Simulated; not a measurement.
The numbers below are computed, except where a source is named.
Ionisation of the radium ion Ra+, [Rn] 7s1, to Ra2+, [Rn], under several functionals. Scalar-relativistic Kohn-Sham, spin-polarised, spherical densities, finite nucleus; open shells are filled with parallel spins first (spin-orbit coupling, left out, can overturn this in heavy ions); a radial shooting solver on a logarithmic mesh with Libxc functionals. The NIST Atomic Spectra Database gives 10.147 eV (measured). Rank these functionals by the error of their Delta-SCF ionisation energy: XLYP; MS2 meta-GGA; PBE; PBEsol; exchange-only B88.

Answer. From best to worst: PBEsol 10.259 eV (+0.112); MS2 meta-GGA 10.009 eV (-0.138); PBE 10.292 eV (+0.145); XLYP 10.349 eV (+0.202); exchange-only B88 9.873 eV (-0.274).

Time and hardware: 10 timed runs behind this took 0.24 to 0.39 s of wall time each (median 0.29 s), on one thread of Arm Neoverse V2. The hosts were shared, so the times are rough.
